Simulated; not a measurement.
The numbers below are computed, except where a source is named.
Q: These are the eigenvalues of the occupied orbitals of an atom or ion with whole-number occupations (hartree). Level of theory: non-relativistic Kohn-Sham, PBE, spin-polarised, spherical densities, point nucleus (a radial shooting solver on a logarithmic mesh with Libxc functionals).

| orbital | eigenvalue |
|---|---|
| 1s | -4396.488 |
| 2s | -854.2633 |
| 2p | -831.4843 |
| 3s | -290.2685 |
| 3p | -279.3329 |
| 3d | -259.0822 |
| 4s | -134.5067 |
| 4p | -129.3754 |
| 4d | -120.1048 |

Which element is it, and in what charge state? The configuration may be excited. Open shells, if any, are filled with parallel spins first.

A: Z = 99, einsteinium, charge +53: Es53+ in [Kr] 4d10. The list shows which subshells hold electrons but not how many an open one holds; the 1s level, -4396.5 hartree, gives Z - s = 93.8 by -(Z - s)^2/2, which with screening narrows Z to a few neighbours, and the depths of the outer levels then fix element, charge and occupations together.

Run time: the run behind this took 0.2 s of wall time on one thread (processor not recorded).
